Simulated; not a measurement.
Correlation energies from several functionals, in hartree. Species: B3+ [He]; Po4+ [Hg]; Cs [Xe] 6s1; Be [He] 2s2; In+ [Kr] 4d10 5s2. All-electron calculation, non-relativistic Kohn-Sham, exchange-only B88, spin-polarised, spherical densities, point nucleus. Program: a radial shooting solver on a logarithmic mesh with Libxc functionals. Every spin shell is full or empty, so the densities are truly spherical. Functionals are evaluated on that one density, not self-consistently.

functional	B3+	Po4+	Cs	Be	In+
PW92	-0.16256	-8.5816	-5.2559	-0.22383	-4.6138
VWN5	-0.16343	-8.6163	-5.2783	-0.22457	-4.6339
Chachiyo	-0.15942	-8.4920	-5.1886	-0.21866	-4.5528
PW91	-0.055220	-5.4122	-3.1888	-0.093521	-2.7736
AM05	-0.14167	-8.0964	-4.9023	-0.19594	-4.2961
OP (B88)	-0.069187	-4.3586	-2.6979	-0.099352	-2.3788
revTPSS	-0.049740	-5.0779	-2.9895	-0.091950	-2.6005
SCAN	-0.042305	-5.0650	-2.9510	-0.083086	-2.5683
r2SCAN	-0.042305	-5.0810	-2.9700	-0.083267	-2.5838
B95	-0.060228	-6.3005	-3.6112	-0.092262	-3.1292

Cost: 5 timed runs behind this took 0.04 to 0.2 s of wall time each (median 0.15 s), on one thread (processor not recorded).
